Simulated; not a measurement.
Reaction (redistribution): `CO[SiH2]N[SiH2]Cl` + `OB(F)[SiH3]` → `[SiH3][SiH2]N[SiH2]Cl` + `COB(O)F`

Isolated molecules relaxed with PBE0-D4/def2-TZVP; ΔE leaves out vibrations. CBS: MP2 limit from def2 TZ/QZ plus the TZ coupled-cluster correction, frozen cores. Each species was taken in one conformer, which may not be the lowest.

```csv
level,ΔE (eV)
HF/def2-TZVPP,-0.40
SCS-MP2/def2-TZVPP,-0.34
```

Task: What does CCSD(T)/CBS give? (Best estimate.)

Result: the program gave: -0.38 eV. The listed levels differ from it by -0.02, 0.04 eV.

Largest T1 diagnostic among the species: 0.014.

From PBE to PBE0 (25 % exact exchange), in def2-TZVPP and without D4, ΔE moves by −0.04 eV.

CCSD(T)/CBS has its own doubt, a few kJ/mol and more with outer-core shells, so smaller differences from it don't rank the levels.

Wall times of runs on species here: PBE0-D4/def2-TZVP vibrational analysis (3 runs), 69 s to 6.3 min each. They ran on 2 to 4 threads of Intel Xeon Platinum 8488C (where recorded). Some shared hosts; development build.
